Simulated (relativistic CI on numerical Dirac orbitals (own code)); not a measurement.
**Pa XXII: sensitivity of the levels to the model**

Base calculation: Dirac-Coulomb-Breit CI, separate exchange-only KLI orbitals for each configuration, a model potential for QED, unscaled Slater integrals.

CI space (outside the closed core [Kr] 4d10 4f14): 5s2.5p6.5d2, 5s2.5p6.5d.5f, 5s2.5p5.5d3, 5s2.5p6.5d.6s, 5s2.5p6.5d.5g, 5s.5p6.5d3, 5s2.5p5.5d2.5f, 5s2.5p6.5d.6p, 5s2.5p6.5f.6s, 5s2.5p6.6s.6p, 5s.5p6.5d2.5f, 5s2.5p5.5d2.5g, 5s2.5p6.5d.6d, 5s2.5p5.5d2.6s, 5s2.5p6.5d.7s, 5s2.5p6.5f.5g, 5s2.5p6.5d.6f, 5s.5p6.5d2.5g, 5s2.5p5.5d2.6p, 5s2.5p6.5d.7p, 5s2.5p6.5g.6p, 5s2.5p6.5f2, 5s2.5p5.5f3, 5s2.5p6.6s2, 5s2.5p5.5f.6s2, 5s2.5p6.5g2, 5s2.5p5.5f.5g2, 5p6.5d4, 5p5.5d5, 5p5.5d4.5f, 5s2.5p6.5f.6p, 5s2.5p5.5f2.6p, 5s2.5p6.6p2, 5s2.5p5.5f.6p2, 5s2.5p6.5g.6s, 5s2.5p5.5f.5g.6s. Double excitations out of closed p, d and f shells are left out; levels of such configurations are missing from the list, as are those of other unlisted configurations, and high levels can miss mixing partners. These lack a partner that the ground configuration has and come out too high: 5s.5p6.5d2.5f, 5s2.5p5.5d2.5g, 5s2.5p5.5d2.6s, 5s.5p6.5d2.5g, 5s2.5p5.5d2.6p.

The lowest level and the first level of each name with at least 55 % of one term (blank where a level has no safe partner in the second run):

```csv
Level,Base (cm⁻¹),Shift (cm⁻¹)
5s2.5p6.5d2 3F_2,0,0
5s2.5p6.5d2 3P_0,37956,-9
5s2.5p6.5d2 3F_3,73003,-27
5s2.5p6.5d2 1G_4,96231,-29
5s2.5p6.5d2 3P_1,96757,-28
5s2.5p6.5d2 3F_4,161393,-56
5s2.5p6.5d2 1S_0,221299,-80
5s2.5p5.5d3 5D°_0,787920,-706
5s2.5p5.5d3 3P°_1,938327,-663
5s2.5p5.5d3 3I°_7,943772,-654
5s2.5p6.5d.6s 3D_1,986650,-884
5s2.5p6.5d.6s 3D_2,990763,-860
```

At this charge energies of transitions that change n are usually good to better than 1 %, and those within a shell (Δn = 0) to a few per cent. Terms inside the open d or f shell come out 10 to 20 % too wide with unscaled integrals.

(1) One thing was changed in a second run, which moved the levels as shown. Which?
A. QED terms removed
B. configuration mixing switched off
C. Breit term removed
D. one mean potential for all configurations

Results:

(1) D. One mean potential for all configurations. One potential for all configurations removes the relaxation of the orbitals, which moves whole configurations and changes the integrals a little.

LS names give the leading component of a level, which can be under half, so a name can repeat, a term be missing and a line seem to break the LS rules.

Of two timed runs behind this, the shorter took 8.2 s of wall time and the longer 11 s, on one thread of Arm Neoverse V1. The hosts were shared with other jobs.
